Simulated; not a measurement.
The gradient vanishes at this geometry of F2H2OSi2.

```xyz
7

F     -2.1591    -0.8904     0.5446
F     -1.8754     1.4128    -0.4877
O      0.0363    -0.4786    -1.0577
Si     1.1230    -0.0345     0.2316
Si    -1.0524     0.1480     0.0411
H      2.1007     1.0325    -0.1340
H      1.8269    -1.1899     0.8622
```
Charge 0, spin multiplicity 1.

Task: A frequency calculation with PBE/def2-TZVP, restricted as run follows. What does it show?

Result: Minimum. Vibrational wavenumbers (cm⁻¹): 146, 244, 262, 287, 441, 488, 585, 611, 718, 845, 914, 921 (the lowest ones). Another start of this set ends 0.26 kcal/mol lower at this level (F[Si@H]1O[Si@@H]1F; C2).
